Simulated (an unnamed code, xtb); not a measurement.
One start relaxed at several levels (xtb for GFN2-xTB, else the unnamed code in def2-SVP; the unnamed code runs restricted): Ga2Br4, start arrangement: two monomers face to face.

```xyz
6

Ga    -0.5315    -1.1267    -1.1859
Ga     0.5315     1.1267     1.1859
Br    -0.6592     0.6536    -2.8201
Br    -0.4038    -2.9070     0.4482
Br    -1.7665     1.5436     1.8198
Br     2.8295     0.7098     0.5521
```
Charge 0, spin multiplicity 1.

Bonds are judged by distance (1.2 times the sum of covalent radii, 1.32 for bridging hydrogen, 1.5 where pieces are held stiffly; atoms across a flat four-ring of two O, N, S or halogen bridges, and doubly bridged s-block atoms, are not joined).

```
level                                                   first stationary point  lowering from it (kcal/mol)                                                                                          final structure  point group  Br–Ga bonds (Å)  Ga–Ga bonds (Å)  lowest mode (cm⁻¹)  rough cost (core-s, shared machine)
--------  --------------------------------------------------------------------  ---------------------------  -------------------------------------------------------------------------------------------------------  -----------  ---------------  ---------------  ------------------  -----------------------------------
GFN2-xTB  very flat minimum (lowest mode 5 cm⁻¹; its symmetry is not resolved)                          0.0  three-dimensional, 5 bonds (4 Br with 1 neighbour, 2 Ga with 3 neighbours) [Br][Ga]([Br])[Ga]([Br])[Br]          D2d            2.332            2.609                   5                                    -
PBE       very flat minimum (lowest mode 6 cm⁻¹; its symmetry is not resolved)                          0.0  three-dimensional, 5 bonds (4 Br with 1 neighbour, 2 Ga with 3 neighbours) [Br][Ga]([Br])[Ga]([Br])[Br]          D2d            2.308            2.469                   6                                  300
PBE0      very flat minimum (lowest mode 8 cm⁻¹; its symmetry is not resolved)                          0.0  three-dimensional, 5 bonds (4 Br with 1 neighbour, 2 Ga with 3 neighbours) [Br][Ga]([Br])[Ga]([Br])[Br]          D2d       (withheld)       (withheld)                   8                                  700
```

### Question
Estimate the withheld PBE0 entries.

### Answer

- PBE0, Br–Ga bonds (Å): 2.287
- PBE0, Ga–Ga bonds (Å): 2.453

GFN2-xTB: Another start of this set ends 12.3 kcal/mol lower at this level (Br3Ga + BrGa, closest contact Ga···Ga 3.15 Å; C3v).
